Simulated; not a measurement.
Trial structure: C2H6Ge (intended: SMILES C=[CH][GeH3]), torsions set: C1-C2-Ge3-H7 = 180 deg.

```xyz
9

C      1.5145    -0.1788    -0.3301
C      0.5464     0.0866     0.5459
Ge    -1.2995     0.0882     0.0044
H      1.2818    -0.3996    -1.3670
H      2.5516    -0.1762    -0.0110
H      0.7949     0.3056     1.5793
H     -2.1920     0.4272     1.2253
H     -1.6886    -1.3077    -0.5465
H     -1.5092     1.1548    -1.1004
```
Charge 0, spin multiplicity 1.

Question: Where does a relaxation with PBE0/def2-TZVP, restricted as run take it?

Answer: After 8 energy evaluations the energy has fallen by 0.59 kcal/mol and the intended bonds are there. The end point (Cs): first-order saddle, 126i cm⁻¹. The set torsions now read 180°. The lowest imaginary mode moves mainly H7, H8, H9, H6, H4. The symmetry of the start probably held the run here.
Pushed off the saddle, the structure relaxes by a further 1.17 kcal/mol and now the bonds are those of the previous point (now against before: another conformation, C–C–Ge–H torsions 0/120° against 60/180°). The end point (Cs): minimum. The set torsions now read -120°.

Final geometry:
```xyz
9

C      1.5470     0.0538    -0.3108
C      0.5338    -0.1839     0.5135
Ge    -1.3237     0.0416     0.0054
H      1.3921     0.3930    -1.3313
H      2.5808    -0.0799    -0.0034
H      0.7500    -0.5220     1.5248
H     -2.0112     1.0783     0.9121
H     -2.0876    -1.2878     0.1422
H     -1.3804     0.5188    -1.4553
```

Bonds are judged by distance (1.2 times the sum of covalent radii, 1.32 for bridging hydrogen, 1.5 where pieces are held stiffly; atoms across a flat four-ring of two O, N, S or halogen bridges, and doubly bridged s-block atoms, are not joined).
